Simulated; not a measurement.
Reactions of CF2InN (`N#[C][In]([F])[F]`).

Program: an electronic-structure code. Geometries: PBE0-D4/def2-TZVP. ΔE: electronic, gas phase. CCSD(T)/CBS adds triple-zeta CCSD(T) − MP2 to the extrapolated MP2 energy (def2 sets, frozen cores). This one scheme is used for every species. Elements past krypton have def2 core potentials. For I, In outer-core shells are correlated without core-valence functions, which leaves a few kJ/mol of doubt a bond. One conformer a species, not always the lowest.

Problem. Order these by ΔE at CCSD(T)/CBS, lowest first. (Estimate.)
A. `N#[C][In]([F])[F]` + `CS[Si](F)(F)Cl` → `C[S][In]([F])[F]` + `N#C[Si](F)(F)Cl`
B. `N#[C][In]([F])[F]` + `CCO` → `CC[O][In]([F])[F]` + `C#N`
C. `N#[C][In]([F])[F]` + `CCOC` → `COCCC#N` + `[F][InH][F]`
D. `N#[C][In]([F])[F]` + HI → `[F][In]([F])[I]` + `C#N`
E. `N#[C][In]([F])[F]` + `F[SiH](F)O[SiH3]` → `[F][In]([F])[O][SiH3]` + `N#C[SiH](F)F`
F. `N#[C][In]([F])[F]` + CH₃SH → `C[S][In]([F])[F]` + `C#N`

Solution. D (-29.2 kcal/mol), F (-16.2 kcal/mol), A (-6.9 kcal/mol), B (-0.3 kcal/mol), C (+6.2 kcal/mol), E (+24.3 kcal/mol).

Largest T1 diagnostic: 0.017, for `N#[C][In]([F])[F]`.

Wall times of runs on species here (2 to 13 atoms): PBE0-D4/def2-TZVP relaxation (16 runs), 1.3 to 71 s each; PBE0-D4/def2-TZVP vibrational analysis (15 runs), 3.6 s to 5.2 min each. They ran on 2 to 4 threads of various Arm Neoverse and Intel Xeon processors (where recorded). Some hosts were shared, so the times are rough. The program was a development build.
